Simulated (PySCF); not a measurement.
PySCF was given this input:
```python
from pyscf import gto, scf, mcscf, mp
import numpy

mol = gto.M(
    atom='''
Si    2.428986    0.115944   -0.162158
F     1.978601   -1.416318   -0.398468
S     0.824563    1.189259    0.713322
Ge   -0.966568   -0.007326    0.000683
C    -2.516926    1.154205    0.449638
C    -1.033314   -1.724119    1.008609
C    -0.830770   -0.300546   -1.967482
H     2.729691    0.584055   -1.502465
H     3.510436    0.059828    0.795380
H    -3.446236    0.654037    0.193594
H    -2.464560    2.090313   -0.097950
H    -2.526489    1.381926    1.511245
H    -1.950016   -2.252804    0.765818
H    -1.015063   -1.535003    2.078013
H     0.148117   -2.609534    0.650311
H    -0.642420    0.636545   -2.483740
H    -0.030745   -0.996102   -2.200910
H    -1.765163   -0.713558   -2.334826
''',
    basis='sto-3g',
    charge=0,
    spin=0,
    verbose=4,
)

mf = scf.RHF(mol)
mf.kernel()
mc = mcscf.CASSCF(mf, 3, 4)
mc.fix_spin_(ss=0.0)
noons, natorbs = mcscf.addons.make_natural_orbitals(mp.MP2(mf).run())
mc.kernel(natorbs)
occ = numpy.linalg.eigvalsh(mc.fcisolver.make_rdm1(mc.ci, mc.ncas, mc.nelecas))[::-1]
ss = mc.fcisolver.spin_square(mc.ci, mc.ncas, mc.nelecas)[0]
print('natural occupations', occ.round(4), ' <S^2>', round(ss, 4))
```

Q: What does this run give for the SCF-reference Mulliken (on the basis functions themselves) charges in atom order, total energy, SCF-reference HOMO energy, SCF-reference HOMO-LUMO gap, SCF-reference dipole moment?

A: 
```json
{
 "SCF-reference Mulliken (on the basis functions themselves) charges in atom order": "Si1 0.77, F2 -0.34, S3 -0.25, Ge4 0.66, C5 -0.34, C6 -0.28, C7 -0.34, H8 -0.16, H9 -0.16, H10 0.05, H11 0.06, H12 0.06, H13 0.05, H14 0.05, H15 0.00, H16 0.05, H17 0.06, H18 0.05",
 "total_energy": "-2947.279590 Ha",
 "SCF-reference HOMO energy": "-6.68 eV",
 "SCF-reference HOMO-LUMO gap": "16.38 eV",
 "SCF-reference dipole moment": "0.61 D"
}
```
